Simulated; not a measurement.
Geometry optimisation, DFT PBE-D3(BJ), scalar-relativistic, plane waves, PAW.

input.yaml

```yaml
accuracy: low
crystal:
  lattice:
    - [11.518769, 0.0, 0.0]
    - [5.759385, 9.975547, 0.0]
    - [0.0, 0.0, 18.128765]
  atoms:
    - { symbol: H, position: [0.1111111, 0.1111111, 0.055161] }
    - { symbol: H, position: [0.4444444, 0.1111111, 0.055161] }
    - { symbol: H, position: [0.7777778, 0.1111111, 0.055161] }
    - { symbol: H, position: [0.1111111, 0.4444444, 0.055161] }
    - { symbol: H, position: [0.4444444, 0.4444444, 0.055161] }
    - { symbol: H, position: [0.7777778, 0.4444444, 0.055161] }
    - { symbol: H, position: [0.1111111, 0.7777778, 0.055161] }
    - { symbol: H, position: [0.4444444, 0.7777778, 0.055161] }
    - { symbol: H, position: [0.7777778, 0.7777778, 0.055161] }
    - { symbol: Si, position: [0.1111111, 0.1111111, 0.1379024] }
    - { symbol: Si, position: [0.4444444, 0.1111111, 0.1379024] }
    - { symbol: Si, position: [0.7777778, 0.1111111, 0.1379024] }
    - { symbol: Si, position: [0.1111111, 0.4444444, 0.1379024] }
    - { symbol: Si, position: [0.4444444, 0.4444444, 0.1379024] }
    - { symbol: Si, position: [0.7777778, 0.4444444, 0.1379024] }
    - { symbol: Si, position: [0.1111111, 0.7777778, 0.1379024] }
    - { symbol: Si, position: [0.4444444, 0.7777778, 0.1379024] }
    - { symbol: Si, position: [0.7777778, 0.7777778, 0.1379024] }
    - { symbol: Si, position: [-0.1111111, 0.2222222, 0.181135] }
    - { symbol: Si, position: [0.2222222, 0.2222222, 0.181135] }
    - { symbol: Si, position: [0.5555556, 0.2222222, 0.181135] }
    - { symbol: Si, position: [-0.1111111, 0.5555556, 0.181135] }
    - { symbol: Si, position: [0.2222222, 0.5555556, 0.181135] }
    - { symbol: Si, position: [0.5555556, 0.5555556, 0.181135] }
    - { symbol: Si, position: [-0.1111111, 0.8888889, 0.181135] }
    - { symbol: Si, position: [0.2222222, 0.8888889, 0.181135] }
    - { symbol: Si, position: [0.5555556, 0.8888889, 0.181135] }
    - { symbol: Si, position: [-0.1111111, 0.2222222, 0.3108326] }
    - { symbol: Si, position: [0.2222222, 0.2222222, 0.3108326] }
    - { symbol: Si, position: [0.5555556, 0.2222222, 0.3108326] }
    - { symbol: Si, position: [-0.1111111, 0.5555556, 0.3108326] }
    - { symbol: Si, position: [0.2222222, 0.5555556, 0.3108326] }
    - { symbol: Si, position: [0.5555556, 0.5555556, 0.3108326] }
    - { symbol: Si, position: [-0.1111111, 0.8888889, 0.3108326] }
    - { symbol: Si, position: [0.2222222, 0.8888889, 0.3108326] }
    - { symbol: Si, position: [0.5555556, 0.8888889, 0.3108326] }
    - { symbol: Si, position: [0.0, 0.0, 0.3540652] }
    - { symbol: Si, position: [0.3333333, 0.0, 0.3540652] }
    - { symbol: Si, position: [0.6666667, 0.0, 0.3540652] }
    - { symbol: Si, position: [0.0, 0.3333333, 0.3540652] }
    - { symbol: Si, position: [0.3333333, 0.3333333, 0.3540652] }
    - { symbol: Si, position: [0.6666667, 0.3333333, 0.3540652] }
    - { symbol: Si, position: [0.0, 0.6666667, 0.3540652] }
    - { symbol: Si, position: [0.3333333, 0.6666667, 0.3540652] }
    - { symbol: Si, position: [0.6666667, 0.6666667, 0.3540652] }
    - { symbol: F, position: [0.3333333, 0.0, 0.4483904] }
    - { symbol: F, position: [0.6666667, 0.0, 0.4483904] }
    - { symbol: F, position: [0.0, 0.3333333, 0.4483904] }
    - { symbol: F, position: [0.3333333, 0.3333333, 0.4483904] }
    - { symbol: F, position: [0.6666667, 0.3333333, 0.4483904] }
    - { symbol: F, position: [0.0, 0.6666667, 0.4483904] }
    - { symbol: F, position: [0.3333333, 0.6666667, 0.4483904] }
    - { symbol: F, position: [0.6666667, 0.6666667, 0.4483904] }
    - { symbol: H, position: [0.6654228, 0.5109958, 0.4676968], spin: 1.0 }
    - { symbol: H, position: [0.7088207, 0.545625, 0.4676968] }
magnetization:
  spin_polarized: true
basis:
  ecutwfc: 420.0
kpoints:
  mp_grid: { grid: [1, 1, 1] }
hamiltonian:
  xc: pbe
  dispersion: d3bj
  pseudopotentials: { kind: paw, paw: { folder: soft_1 } }
scf:
  occupations: { method: fermi_dirac, width: 0.05 }
  lower_state_search: "off"
relax:
  f_tol: 0.08
  max_steps: 25
  adjacent_minimum: "off"
  constraints:
    - { sites: [0, 1, 2, 3, 4, 5, 6, 7, 8, 9, 10, 11, 12, 13, 14, 15, 16, 17] }
```

Command:

```bash
$ dft run input.yaml --threads 4 --pin off --max-ram 10240MiB --backend cpu --events-out ev --progress --plain --runs-dir out
```

Problem. Where does it end, and by what steps?

Solution. The forces met the threshold. The force dipped under the threshold on the way, but the program's further checks kept it going. Limits of this set-up: coarse k mesh, thin slab, slab without dipole correction, a typed lattice constant that wasn't relaxed here, low accuracy level. After 12 steps the energy has fallen by 2.819 eV; H54 moved furthest, 1.86 Å.

| step | energy less start (eV) | largest force component (eV/Å) | accepted |
| --- | --- | --- | --- |
| 0 | 0.0000 | 5.280 | yes |
| 1 | -1.4766 | 2.324 | yes |
| 2 | -2.3144 | 1.531 | yes |
| 3 | -2.5746 | 0.816 | yes |
| 4 | -2.6592 | 0.239 | yes |
| 5 | -2.7016 | 0.212 | yes |
| 6 | -2.7398 | 0.085 | yes |
| 7 | -2.7704 | 0.070 | yes |
| 8 | -2.7941 | 0.048 | yes |
| 9 | -2.8095 | 0.028 | yes |
| 10 | -2.8151 | 0.101 | yes |
| 11 | -2.8158 | 0.087 | yes |
| 12 | -2.8192 | 0.016 | yes |

```xyz
55
Lattice="11.5188 0.0000 0.0000 5.7594 9.9755 0.0000 0.0000 0.0000 18.1288" Properties=species:S:1:pos:R:3
H 1.920 1.108 1.000
H 5.759 1.108 1.000
H 9.599 1.108 1.000
H 3.840 4.434 1.000
H 7.679 4.434 1.000
H 11.519 4.434 1.000
H 5.759 7.759 1.000
H 9.599 7.759 1.000
H 13.439 7.759 1.000
Si 1.920 1.108 2.500
Si 5.759 1.108 2.500
Si 9.599 1.108 2.500
Si 3.840 4.434 2.500
Si 7.679 4.434 2.500
Si 11.519 4.434 2.500
Si 5.759 7.759 2.500
Si 9.599 7.759 2.500
Si 13.439 7.759 2.500
Si 0.000 2.218 3.249
Si 3.839 2.217 3.244
Si 7.679 2.217 3.244
Si 1.918 5.543 3.245
Si 5.759 5.542 3.245
Si 9.601 5.543 3.248
Si 3.838 8.866 3.246
Si 7.681 8.866 3.248
Si 11.519 8.866 3.243
Si -0.001 2.215 5.592
Si 3.839 2.217 5.586
Si 7.677 2.216 5.585
Si 1.920 5.542 5.590
Si 5.759 5.541 5.588
Si 9.600 5.541 5.595
Si 3.840 8.868 5.588
Si 7.678 8.867 5.590
Si 11.518 8.868 5.587
Si -0.001 -0.001 6.258
Si 3.838 0.002 6.334
Si 7.680 0.001 6.333
Si 1.920 3.323 6.336
Si 5.758 3.325 6.333
Si 9.595 3.320 6.335
Si 3.841 6.651 6.335
Si 7.677 6.650 6.337
Si 11.520 6.653 6.335
F 3.831 0.005 7.962
F 7.689 0.003 7.961
F 1.921 3.315 7.964
F 5.758 3.324 7.960
F 9.586 3.298 7.963
F 3.847 6.659 7.962
F 7.667 6.659 7.965
F 11.528 6.671 7.961
H 10.931 4.349 10.146
H 11.352 4.972 10.129
```

Whether the end is a true minimum wasn't checked by a vibrational analysis.

Run time: 4.3 min on 4 threads of Arm Neoverse V1 (shared host), peak memory 2.4 GiB.
